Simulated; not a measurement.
Values are calculated unless marked as measured or tabulated.
All-electron atom: Pu+ in [Rn] 5f6 7p1 (not the ground configuration). Level of theory: scalar-relativistic Kohn-Sham, r2SCAN, spin-unpolarised, spherical densities, finite nucleus; meta-GGA in the generalised Kohn-Sham scheme; Fermi nuclear charge, rms radius 5.8948 fm (a radial shooting solver on a logarithmic mesh with Libxc functionals).

Normalised radial functions P(r) = r R(r), r in bohr:

r              6p       5f
0.003227   0.0146   0.0000
0.003817   0.0188   0.0000
0.004479   0.0239   0.0000
0.005299   0.0307   0.0000
0.006218   0.0387   0.0000
0.007356   0.0489   0.0000
0.008632   0.0606   0.0001
0.01021    0.0750   0.0001
0.01198    0.0906   0.0003
0.01418    0.1086   0.0005
0.01663    0.1263   0.0008
0.01968    0.1437   0.0015
0.02309    0.1569   0.0026
0.02732    0.1635   0.0045
0.03206    0.1592   0.0077
0.03792    0.1389   0.0131
0.0445     0.1011   0.0213
0.05264    0.0412   0.0348
0.06177   -0.0318   0.0543
0.07307   -0.1150   0.0840
0.08575   -0.1841   0.1232
0.1014    -0.2233   0.1772
0.119     -0.2083   0.2399
0.1408    -0.1262   0.3128
0.1653     0.0063   0.3799
0.1955     0.1662   0.4329
0.2294     0.2839   0.4495
0.2714     0.3110   0.4124
0.3185     0.2136   0.3127
0.3767     0.0000   0.1395
0.4421    -0.2411  -0.0778
0.5229    -0.4299  -0.3328
0.6137    -0.4608  -0.5646
0.726     -0.3006  -0.7576
0.8519    -0.0013  -0.8682
1.008      0.3695  -0.9006
1.183      0.6731  -0.8617
1.399      0.8594  -0.7686
1.642      0.8860  -0.6520
1.942      0.7802  -0.5199
2.279      0.6043  -0.3990
2.696      0.4026  -0.2872
3.164      0.2387  -0.2003
3.742      0.1188  -0.1300
4.392      0.0524  -0.0812
5.195      0.0185  -0.0460
6.097      0.0059  -0.0248
7.212      0.0014  -0.0115
8.463      0.0003  -0.0047
10.01      0.0000  -0.0015
11.75      0.0000  -0.0004
13.9       0.0000  -0.0001
16.31      0.0000  0.0000

6p: eigenvalue -30.839 eV, 4 radial nodes at r = 0.0578, 0.164, 0.377, 0.852 bohr, <r> = 1.76 bohr, 90 % of the charge inside 2.54 bohr. 5f: eigenvalue -9.323 eV, 1 radial node at r = 0.419 bohr, <r> = 1.40 bohr, 90 % of the charge inside 2.30 bohr.

Time and hardware: the calculation behind this needed 0.16 s on one thread (processor not recorded).
